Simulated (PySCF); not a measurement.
All of these have the formula C7H13NSi. Computed with TDDFT PBE0/def2-SVPD, vertical, gas phase, core orbitals frozen in the response in PySCF. Geometries: PBE0-D3(BJ)/def2-SVP; one conformer of each isolated species. Triplets are in the Tamm–Dancoff approximation. 'Strongest' means the level of largest summed f among the lowest 10 singlets; it needn't be the same kind of state in each.

Question: Rank by computed LUMO energy, highest first.
A. `C=C(C)/C=N\[SiH2]C(=C)C`
B. `C=C([SiH2]/N=C\C)C1CC1`
C. `C#C[C@@H]1C[Si@@H](N)C[C@H]1C`
D. `CC#C[Si]1(CC1)N(C)C`
E. `C=C1CC/C1=C\C[SiH2]N`

Answer: C (0.43 eV), D (0.12 eV), B (-0.64 eV), E (-1.04 eV), A (-1.47 eV).

| SMILES | LUMO (eV) | f (S1) | S1 (eV) | f (strongest) | first f ≥ 0.01 (nm) | T1 (eV) | S1 mainly |
| --- | --- | --- | --- | --- | --- | --- | --- |
| C#C[C@@H]1C[Si@@H](N)C[C@H]1C | 0.43 | 0.023 | 6.38 | 0.07 | 194 | 5.24 | H→L (81%) |
| CC#C[Si]1(N(C)C)CC1 | 0.12 | 0.001 | 5.25 | 0.18 | 228 | 4.38 | H-1→L (27%) |
| C=C([SiH2]/N=C\C)C1CC1 | -0.64 | 0.000 | 4.17 | 0.15 | 198 | 3.59 | H→L (77%) |
| C=C1CC/C1=C\C[SiH2]N | -1.04 | 0.422 | 4.66 | 0.42 | 266 | 2.71 | H→L (96%) |
| C=C(C)/C=N\[SiH2]C(=C)C | -1.47 | 0.000 | 3.53 | 0.10 | 232 | 2.99 | H→L (97%) |

H and L stand for HOMO and LUMO.

- `C#C[C@@H]1C[Si@@H](N)C[C@H]1C`: Löwdin shares by element: HOMO nitrogen 36%, carbon 24% or more, silicon 11% (atoms not listed hold the other 29%); LUMO hydrogen 30% or more, silicon 28%, nitrogen 14% (atoms not listed hold the other 28%).
- `CC#C[Si]1(N(C)C)CC1`: Löwdin shares by element: HOMO nitrogen 29%, carbon 23% or more, silicon 12% (atoms not listed hold the other 36%); LUMO carbon 49% or more, silicon 19% (atoms not listed hold the other 32%).
- `C=C([SiH2]/N=C\C)C1CC1`: Löwdin shares by element: HOMO nitrogen 42%, carbon 19% or more, silicon 7% (atoms not listed hold the other 32%); LUMO carbon 44% or more, nitrogen 31%, silicon 8% (atoms not listed hold the other 18%).
- `C=C1CC/C1=C\C[SiH2]N`: Löwdin shares by element: HOMO carbon 70% or more (atoms not listed hold the other 30%); LUMO carbon 66% or more (atoms not listed hold the other 34%).
- `C=C(C)/C=N\[SiH2]C(=C)C`: Löwdin shares by element: HOMO nitrogen 55%, carbon 19% or more, silicon 10% (atoms not listed hold the other 17%); LUMO carbon 57% or more, nitrogen 23% (atoms not listed hold the other 20%).

Run times: 5 timed runs behind this (TDDFT PBE0/def2-SVPD; inputs of 22 atoms) took 3.4 to 12 min of wall time each (median 4.7 min), on one thread of various Arm Neoverse and Intel Xeon processors. The hosts were shared, so the times are rough.
